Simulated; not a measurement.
Reaction (redistribution): `B[O][AlH][OH]` + `C=CO[SiH2]C` → `BO[SiH2]C` + `C=C[O][AlH][OH]`

Computed with an electronic-structure code on PBE0-D4/def2-TZVP structures; ΔE is electronic, products minus reactants. CCSD(T)/CBS is the MP2 limit (def2-TZVPP, def2-QZVPP) plus CCSD(T) − MP2 in def2-TZVPP, frozen cores. Each species was taken in one conformer, which may not be the lowest.

```tsv
species	HF/def2-TZVPP energy (Eh)
`B[O][AlH][OH]`	-418.89804
`C=CO[SiH2]C`	-482.17214
`BO[SiH2]C`	-430.58602
`C=C[O][AlH][OH]`	-470.48382
```

Work out ΔE.

ΔE = (-430.58602) + (-470.48382) − (-418.89804) − (-482.17214) = 0.00034 Eh = +0.01 eV. CCSD(T)/CBS gives +0.03 eV.

Largest T1 diagnostic among the species: 0.014.

Wall-clock times of runs on species here: PBE0-D4/def2-TZVP vibrational analysis (2 runs), 63 s to 2.4 min each. They ran on 2 threads of AMD EPYC 9R45 or Intel Xeon Platinum 8259CL. Shared hosts; development build.
